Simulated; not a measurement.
Reaction (formal exchange of groups at a Te–Si bond): `[TeH][SiH]1BC1` + `FC1CO1` → `FC1([TeH])CO1` + `B1C[SiH2]1`

Gas-phase electronic energies from the program, PBE0-D4/def2-TZVP geometries. CBS: MP2 limit from def2 TZ/QZ plus the TZ coupled-cluster correction, frozen cores. Functionals use def2-TZVPP. Elements past krypton have def2 core potentials. For Te outer-core shells are correlated without core-valence functions, which leaves a few kJ/mol of doubt a bond.

```
             level  ΔE (kJ/mol)
            PBE-D4        110.7
SCS-MP2/def2-QZVPP        111.9
```

(1) What does CCSD(T)/CBS give? (An estimate is asked.)

Largest T1 diagnostic among the species: 0.014.

Results:

(1) Computed: +112.4 kJ/mol. The listed levels differ from it by -1.7, -0.5 kJ/mol.

From r2SCAN to r2SCAN0 (25 % exact exchange), in def2-TZVPP and without D4, ΔE moves by +7.1 kJ/mol. In def2-TZVPP, CCSD(T) changes the Hartree–Fock value by −11.4 kJ/mol (the triples alone add −1.5 kJ/mol) and MP2 changes it by −6.6 kJ/mol. Leaving LDA and LC-ωPBE aside and taking each functional with its dispersion term where it has one, the values, not all of them listed here, spread over 19.5 kJ/mol, from BLYP-D4 to PBE-QIDH.

CCSD(T)/CBS has its own doubt, a few kJ/mol and more with outer-core shells, so smaller differences from it don't rank the levels.

Wall-clock times of runs on species here (7 to 9 atoms): BLYP-D4/def2-TZVPP single point (4 runs), 1.4 to 2.2 s each; PBE0-D4/def2-TZVP vibrational analysis (4 runs), 48 s to 2 min each. They ran on 2 to 4 threads of various Arm Neoverse and Intel Xeon processors (where recorded). Some hosts were shared, so the times are rough. The program was a development build.
